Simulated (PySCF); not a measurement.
rhenium atom (Re), sextet (core potentials on Re).

The PySCF input:
```python
from pyscf import gto, scf, dft

mol = gto.M(
    atom='''
Re    0.000000    0.000000    0.000000
''',
    basis='def2-svp',
    ecp={'Re': 'def2-svp'},
    charge=0,
    spin=5,
    verbose=4,
)

mf = dft.UKS(mol)
mf.xc = 'pbe0'
mf.kernel()
```

### Question
What does this run give for the number of basis functions, dipole moment, <S^2>, total energy, HOMO energy?

### Answer

```
Quantity                        Result
-------------------------  -----------
number of basis functions           32
dipole moment                   0.00 D
<S^2>                            8.766
total energy               -78.1619 Eh
HOMO energy                   -5.32 eV
```

These values belong to the state on which the SCF converged, which isn't shown to be the lowest.
